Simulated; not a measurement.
`CB([SiH3])Cl` + NH₃ → `CB(N)Cl` + SiH₄ at 500 K and 1 bar (cleavage of the B–Si bond).

Isolated molecules relaxed with PBE0-D4/def2-TZVP; ΔE leaves out vibrations. CCSD(T)/CBS adds triple-zeta CCSD(T) − MP2 to the extrapolated MP2 energy (def2 sets, frozen cores). This one scheme is used for every species. One conformer a species, not always the lowest.

| species | CCSD(T)/CBS energy (Eh) | H − E (kJ/mol) | S (J/(mol·K)) |
| --- | --- | --- | --- |
| `CB([SiH3])Cl` | -815.34368 | 218.3 | 421.2 |
| NH₃ | -56.50880 | 108.2 | 211.8 |
| `CB(N)Cl` | -580.44617 | 219.9 | 357.6 |
| SiH₄ | -291.46306 | 102.4 | 230.9 |

H − E and S are ideal-gas, rigid-rotor, harmonic terms from PBE0-D4/def2-TZVP, for one conformer and one mirror image of each species. 1 Eh = 2625.50 kJ/mol, R = 8.31446 J/(mol·K).

Task: By hand: ΔE, ΔH, ΔS and ΔG.

Result: ΔE = (-580.44617) + (-291.46306) − (-815.34368) − (-56.50880) = -0.05675 Eh = -149.0 kJ/mol. Δ(H − E) = 219.9 + 102.4 − 218.3 − 108.2 = -4.2, so ΔH = -153.2 kJ/mol. ΔS = 357.6 + 230.9 − 421.2 − 211.8 = -44.5 J/(mol·K). ΔG = -153.2 − 500 × (-44.5)/1000 = -130.9 kJ/mol.

Task: By hand: the equilibrium constant, and the temperature at which ΔG would vanish if ΔH and ΔS stayed fixed.

Result: log₁₀ K = −ΔG/(RT ln 10) = 13.7. ΔG = 0 at ΔH/ΔS = 3443 K, far beyond where these terms or the molecules hold.

ΔH outweighs TΔS. A doubt of 5 kJ/mol in ΔE shifts log₁₀ K by 0.5 here. Other conformers and mirror images would add mixing entropy, several J/(mol·K) or more a flexible species. Modes under 60 cm⁻¹, often nearly free rotors, make the harmonic entropy too high. These are equilibria of isolated gas molecules and say nothing of rates. Largest T1 diagnostic: 0.012 (customary marks: 0.02 for closed shells, 0.045 for open ones).

Wall times of runs on species here (4 to 10 atoms): PBE0-D4/def2-TZVP relaxation (4 runs), 2 s to 4.2 min each; PBE0-D4/def2-TZVP vibrational analysis (4 runs), 7.5 s to 7.9 min each. They ran on 2 threads of AMD EPYC 7R13 (where recorded). Some hosts were shared with other jobs. The program was a development build.
